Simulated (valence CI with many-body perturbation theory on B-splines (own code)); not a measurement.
E1 transitions of Cn IX

Calculated by relativistic CI+MBPT: four valence electrons over a frozen Dirac-Fock core [Rn] 5f14, a basis of 7 s, 7 p, 8 d, 6 f, 4 g, 1 h functions for each j, with the one-electron correlation potential Σ1 (screened to all orders), the two-electron term Σ2, the three-electron term Σ3, Breit, model QED; selected single and double excitations, second order for the rest, scaled by the run's own slope (own B-spline code, finite nucleus).

No measured spectrum was set against this ion. As an estimate, terms of the open shell hold to 2 to 4 % of their energy, and close levels can change places; different configurations can be misplaced against each other by 1,000 to 8,000 cm⁻¹. The list stops below the first excitations out of the core. The start configuration was taken from a lighter ion of the sequence.

Lines 51 to 100 of 503 in falling wavelength, among levels below 305460 cm⁻¹, chosen from the strongest by gf and those to the six lowest levels. Wavelengths and rates use the calculated energies, so an error of 2000 cm⁻¹ moves a line at 173.4 nm by 3.5 % and its rate by three times that or more. Electric multipoles are in the length gauge, E1 and E2 with the static RPA response of the core. Weak lines are less certain than strong ones. Lines between different terms over intervals too small for the method are left out, as are lines whose strength nearly cancels. The highest levels of a list are the least certain.

Levels are named by their leading jj configuration (3d3/2^4 stands for four electrons in 3d with j = 3/2), which in mixed levels can hold well under half, so a name can repeat and another be missing. Letters in brackets count levels of one name in rising energy.

```tsv
λ vac (nm)	Upper	Lower	A (s⁻¹)	S (a.u.)
173.4	(6d3/2^2 6d5/2 7p1/2) J=3 [b]	(6d3/2 6d5/2^2 7s) J=4 [c]	1.01e+06	1.82e-02
172.8	(6d3/2^2 6d5/2 7p1/2) J=2 [b]	(6d3/2 6d5/2^2 7s) J=1 [b]	9.40e+05	1.20e-02
171.4	(6d3/2^2 6d5/2 7p1/2) J=2 [a]	(6d3/2 6d5/2^2 7s) J=3 [a]	5.12e+06	6.35e-02
171.2	(6d3/2^2 6d5/2 7p1/2) J=3 [c]	(6d3/2 6d5/2^2 7s) J=2 [d]	1.64e+06	2.84e-02
171.0	(6d3/2^2 6d5/2 7p1/2) J=3 [a]	(6d3/2 6d5/2^2 7s) J=3 [a]	2.66e+06	4.59e-02
169.9	(6d3/2^3 7p1/2) J=1	(6d3/2^2 6d5/2 7s) J=0	9.55e+05	6.93e-03
169.6	(6d3/2^2 6d5/2 7p1/2) J=4 [a]	(6d3/2 6d5/2^2 7s) J=3 [b]	7.19e+05	1.56e-02
166.8	(6d3/2 6d5/2^2 7p1/2) J=5	(6d5/2^3 7s) J=4	2.23e+06	5.61e-02
166.2	(6d3/2^2 6d5/2 7p1/2) J=3 [b]	(6d3/2 6d5/2^2 7s) J=3 [c]	5.08e+05	8.06e-03
166.2	(6d3/2^2 6d5/2 7p1/2) J=4 [a]	(6d3/2 6d5/2^2 7s) J=4 [b]	2.63e+05	5.37e-03
165.7	(6d3/2^2 6d5/2 7p1/2) J=1 [a]	(6d3/2 6d5/2^2 7s) J=2 [a]	1.20e+06	8.09e-03
165.5	(6d3/2^3 7p1/2) J=2	(6d5/2^4) J=2	1.64e+06	1.84e-02
164.3	(6d3/2^2 6d5/2 7p1/2) J=1 [a]	(6d3/2 6d5/2^2 7s) J=1 [a]	1.08e+06	7.11e-03
163.5	(6d3/2^2 6d5/2 7p1/2) J=1 [b]	(6d3/2 6d5/2^2 7s) J=0	2.72e+06	1.76e-02
162.3	(6d3/2^2 6d5/2 7p1/2) J=2 [b]	(6d3/2 6d5/2^2 7s) J=3 [b]	1.42e+06	1.50e-02
161.8	(6d3/2^2 6d5/2 7p1/2) J=5	(6d3/2 6d5/2^2 7s) J=4 [b]	2.69e+06	6.17e-02
159.7	(6d3/2^2 6d5/2 7p1/2) J=5	(6d3/2 6d5/2^2 7s) J=6	6.19e+04	1.37e-03
158.5	(6d3/2^2 6d5/2 7p1/2) J=0	(6d3/2 6d5/2^2 7s) J=1 [a]	1.07e+07	2.11e-02
158.5	(6d3/2^2 6d5/2 7p1/2) J=4 [b]	(6d3/2 6d5/2^2 7s) J=5 [b]	1.13e+06	1.99e-02
157.2	(6d3/2^2 6d5/2 7p1/2) J=4 [b]	(6d3/2 6d5/2^2 7s) J=3 [c]	2.08e+05	3.59e-03
153.9	(6d3/2^2 6d5/2 7p1/2) J=1 [b]	(6d3/2 6d5/2^2 7s) J=1 [b]	2.37e+06	1.28e-02
153.7	(6d3/2^2 6d5/2 7p1/2) J=2 [c]	(6d3/2 6d5/2^2 7s) J=3 [d]	3.36e+06	3.01e-02
152.8	(6d3/2^2 6d5/2 7p1/2) J=2 [a]	(6d3/2^2 6d5/2 7s) J=2 [c]	2.84e+05	2.50e-03
152.6	(6d3/2^2 6d5/2 7p1/2) J=3 [a]	(6d3/2 6d5/2^2 7s) J=4 [a]	1.09e+06	1.34e-02
152.5	(6d3/2^2 6d5/2 7p1/2) J=3 [a]	(6d3/2^2 6d5/2 7s) J=2 [c]	5.59e+05	6.85e-03
152.4	(6d3/2 6d5/2^2 7p1/2) J=4	(6d5/2^3 7s) J=5	1.16e+06	1.82e-02
151.4	(6d3/2^2 6d5/2 7p1/2) J=3 [b]	(6d3/2 6d5/2^2 7s) J=3 [b]	7.15e+04	8.58e-04
151.2	(6d3/2^3 7p1/2) J=2	(6d3/2^2 6d5/2 7s) J=1 [a]	9.95e+05	8.50e-03
151.1	(6d3/2^3 7p1/2) J=1	(6d3/2^2 6d5/2 7s) J=2 [b]	1.29e+07	6.59e-02
150.1	(6d3/2^2 6d5/2 7p1/2) J=4 [a]	(6d3/2 6d5/2^2 7s) J=3 [a]	1.82e+06	2.73e-02
149.3	(6d3/2^2 6d5/2 7p1/2) J=2 [b]	(6d3/2 6d5/2^2 7s) J=2 [a]	1.40e+06	1.15e-02
149.2	(6d3/2^2 6d5/2 7p1/2) J=3 [c]	(6d3/2 6d5/2^2 7s) J=3 [d]	2.14e+06	2.45e-02
148.7	(6d3/2^2 6d5/2 7p1/2) J=3 [b]	(6d3/2 6d5/2^2 7s) J=4 [b]	2.55e+06	2.90e-02
148.2	(6d3/2^2 6d5/2 7p1/2) J=2 [b]	(6d3/2 6d5/2^2 7s) J=1 [a]	1.40e+06	1.13e-02
146.4	(6d3/2^2 6d5/2 7p1/2) J=2 [c]	(6d3/2 6d5/2^2 7s) J=2 [c]	5.23e+06	4.05e-02
144.5	(6d3/2^3 7p1/2) J=1	(6d5/2^4) J=2	6.50e+06	2.90e-02
144.3	(6d3/2^2 6d5/2 7p1/2) J=2 [b]	(6d3/2 6d5/2^2 7s) J=3 [a]	1.54e+06	1.14e-02
143.9	(6d3/2^2 6d5/2 7p1/2) J=4 [b]	(6d3/2 6d5/2^2 7s) J=3 [b]	9.02e+05	1.19e-02
143.3	(6d3/2^2 6d5/2 7p1/2) J=1 [a]	(6d3/2^2 6d5/2 7s) J=2 [c]	2.87e+06	1.25e-02
142.3	(6d3/2^2 6d5/2 7p1/2) J=3 [c]	(6d3/2 6d5/2^2 7s) J=2 [c]	6.05e+06	6.02e-02
141.5	(6d3/2 6d5/2^2 7p1/2) J=5	(6d5/2^3 7s) J=5	2.80e+06	4.30e-02
141.4	(6d3/2^2 6d5/2 7p1/2) J=4 [b]	(6d3/2 6d5/2^2 7s) J=4 [b]	2.10e+06	2.64e-02
141.2	(6d3/2^3 7p1/2) J=2	(6d3/2^2 6d5/2 7s) J=2 [a]	6.55e+06	4.55e-02
140.1	(6d3/2^2 6d5/2 7p1/2) J=3 [b]	(6d3/2 6d5/2^2 7s) J=2 [a]	9.85e+05	9.35e-03
138.5	(6d3/2^2 6d5/2 7p1/2) J=4 [a]	(6d3/2 6d5/2^2 7s) J=5 [a]	1.57e+05	1.85e-03
136.7	(6d3/2^2 6d5/2 7p1/2) J=1 [a]	(6d5/2^4) J=0	7.53e+05	2.85e-03
136.3	(6d3/2 6d5/2^2 7p1/2) J=0	(6d3/2 6d5/2^2 7s) J=1 [c]	1.42e+07	1.77e-02
136.1	(6d3/2^2 6d5/2 7p1/2) J=2 [c]	(6d3/2 6d5/2^2 7s) J=2 [b]	3.50e+06	2.18e-02
135.7	(6d3/2^2 6d5/2 7p1/2) J=4 [a]	(6d3/2 6d5/2^2 7s) J=4 [a]	6.46e+06	7.17e-02
135.6	(6d3/2^2 6d5/2 7p1/2) J=3 [b]	(6d3/2 6d5/2^2 7s) J=3 [a]	4.90e+06	4.22e-02
```

The run behind this needed 3.5 min of wall time on one thread of Intel Xeon at 2.3 GHz. The host was shared with other jobs.
